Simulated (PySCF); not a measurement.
The aim was a calculation of F2Sn, triplet, geometry from GFN2-xTB (such geometries of metal compounds can be far from the true shape) (the spin is typed, not shown lowest) (core potentials on Sn) with PySCF with PBE0/def2-SVP, IEF-PCM(water).

The PySCF input:
```python
from pyscf import gto, scf, dft, solvent

mol = gto.Mole()
mol.atom = '''
    Sn    0.030382   -0.018375    0.269998
    F     0.905456    1.809606   -0.741700
    F    -1.074247   -1.707523   -0.758288
'''
mol.basis = 'def2-svp'
mol.ecp = {'Sn': 'def2-svp'}
mol.charge = 0
mol.spin = 2
mol.verbose = 3
mol.build()

mf = dft.UKS(mol)
mf.xc = 'pbe0'
mf = mf.PCM()
mf.with_solvent.method = 'IEF-PCM'
mf.with_solvent.eps = 1.78
mf.kernel()
```

What the program printed (banner, timings and long lists left out):

```
WARN: PCM is an experimental feature. It is still in testing.
Features and APIs may be changed in the future.

converged SCF energy = -413.551483648233  <S^2> = 2.0198696  2S+1 = 3.0132173
```

Problem. Find the mistake and give the fix.

Solution. The optical dielectric constant of water was typed for the static one. The run ends without an error, but with the wrong result: -413.55148 Eh against -413.55875 Eh for the correct input (4.56 kcal/mol). Mend: 78.3553.
```diff
 mf.with_solvent.method = 'IEF-PCM'
-mf.with_solvent.eps = 1.78
+mf.with_solvent.eps = 78.3553
 mf.kernel()
```
